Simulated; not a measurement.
The promethium ion Pm44+, 17 electrons, occupied as [Ne] 3s2 3p5 (the NIST ground configuration).

Method: non-relativistic Kohn-Sham, PBE, spin-polarised, spherical densities, point nucleus; open shells are filled with parallel spins first (spin-orbit coupling, left out, can overturn this in heavy ions); relativity is left out, which matters for an element this heavy; computed with a radial shooting solver on a logarithmic mesh with Libxc functionals.

Energy parts (Ry):
total: -15854.4223
kinetic: 15852.8509
electron-nucleus: -33532.6565
Hartree: 2079.5665
exchange-correlation: -254.1831

Orbitals (lengths in bohr, moments of r in powers of bohr; <r^-3> diverges for s and p1/2):
orbital,occ.,eigenvalue (Ry),<r^2>,<r^-3>
1s up,1,-3329.995,0.0008274,-
1s down,1,-3329.804,0.0008274,-
2s up,1,-686.2142,0.01289,-
2s down,1,-686.0833,0.01289,-
2p up,3,-663.2702,0.009588,7833
2p down,3,-663.0740,0.009587,7831
3s up,1,-269.2575,0.07217,-
3s down,1,-268.7309,0.07226,-
3p up,3,-260.4966,0.06596,1946
3p down,2,-259.9528,0.06604,1945
3d up,0,-246.7080,0.04964,342.1
3d down,0,-246.2597,0.04962,342.8
4s up,0,-142.0332,0.2481,-
4s down,0,-141.8492,0.2485,-

The highest occupied level is 3p down at -3536.8 eV. Summed over all electrons, <r^2> = 0.5594 bohr^2, which gives a Langevin (diamagnetic) susceptibility term of -0.443 x 10^-6 cm^3/mol. The electron density at the nucleus is 1.616e+05 e/bohr^3.

Cost: the calculation behind this took 0.14 s (wall time) on one thread (processor not recorded).
